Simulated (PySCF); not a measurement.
# Unknowns

No relativistic terms, one conformer, no solvent model, equivalent nuclei averaged. σ from GIAO-PBE0/pcSseg-1; GFN2-xTB structure; PySCF.

Shifts are taken against calculated references (same method and geometry level): 1H, 13C against TMS. Where no couplings were computed, multiplicities follow the n + 1 count of equivalent neighbours, and m marks all less simple cases (inequivalent or close neighbours, rings, F or P nearby). Shifts are as computed. Against solution values, carbons near 30 ppm lie about +3 ppm off and those near 130 ppm about +5 ppm. Of 1211 compounds with measured shifts, 218 miss one by over three times the rms of a fit or turn the order of signals round; such compounds aren't used in these exercises.

**Question.** C$_{4}$H$_{7}$NSi. 1H NMR (300 MHz, computed): δ 8.49 (d, 1H), 5.25 (q, 2H), 2.89 (d, 1H), 0.35 (t, 3H). 13C{1H} NMR (computed): δ 158.0, 89.4, 81.8, -3.6. Give a structure.

**Answer.** SMILES C#C/C=N\[SiH2]C. The formula gives 3 degrees of unsaturation (no ring in the answer). 4 carbon signals for 4 carbons: no two carbons are equivalent. Carbon types of the structure: 1 × C, 2 × CH, 1 × CH3, leaving 2 H on heteroatoms. δC 158.0: C=N carbon. δC 89.4: terminal alkyne carbon; sp carbons lie upfield of alkene carbons because the cylindrical π system leaves one tensor component strongly shielded. δC 81.8: alkyne carbon; the triple bond shields along its axis, which puts it between sp3 and sp2 carbons. δH 0.35: hydrogen on a methyl carbon bonded to Si; an electropositive neighbour shields it, as in TMS itself.

This is the structure that produced the data.

**Question.** C$_{6}$H$_{9}$N$_{3}$. 1H NMR (300 MHz, computed): δ 8.93 (s, 1H), 2.92 (s, 3H), 2.56 (q, 2H), 1.21 (t, 3H). 13C{1H} NMR (computed): δ 160.4 (C), 153.3 (CH), 138.6 (C), 26.7 (CH2), 22.1 (CH3), 17.9 (CH3). What is it?

**Answer.** `C(C)c1cnnnc1C`. Rings plus π bonds: 4 (1 ring in the answer). 6 carbon signals for 6 carbons: no two carbons are equivalent. Carbon types of the structure: 2 × C, 1 × CH, 1 × CH2, 2 × CH3, which accounts for all hydrogens. δC 160.4: substituted aromatic carbon next to a ring nitrogen. δC 153.3: aromatic CH next to a ring nitrogen; the adjacent pyridine-type nitrogen withdraws density from it. δC 138.6: substituted aromatic carbon. δH 8.93: hydrogen on an aromatic CH next to a ring nitrogen; ring current plus the neighbouring ring nitrogen.

This is the structure that produced the data.

**Question.** C$_{6}$H$_{9}$N$_{3}$. 1H NMR (400 MHz, computed): δ 2.83 (s, 6H), 2.25 (s, 3H). 13C{1H} NMR (computed): δ 160.2 (C), 131.0 (C), 22.8 (CH3), 14.4 (CH3). Identify the compound.

**Answer.** 4,5,6-trimethyl-1,2,3-triazine (SMILES Cc1nnnc(C)c1C). The formula gives 4 degrees of unsaturation (1 ring in the answer). 4 carbon signals for 6 carbons: some carbons are equivalent by symmetry or fast rotation. Carbon types of the structure: 3 × C, 3 × CH3, which accounts for all hydrogens. δC 160.2: substituted aromatic carbon next to a ring nitrogen. δC 131.0: substituted aromatic carbon. δC 22.8, 14.4: methyl carbon on an aromatic ring; saturated and bonded to C and H only. δH 2.83, 2.25: hydrogen on a methyl carbon on an aromatic ring; benzylic-type position, deshielded by the ring.

This is the structure that produced the data.

Cost: 3 timed runs behind this (PBE0/pcSseg-1 NMR shielding; inputs of 13 to 18 atoms) took 37 to 91 s of wall time each, on one thread of AMD EPYC or Arm Neoverse V1 (where recorded). Some hosts were shared with other jobs, which can slow a run.
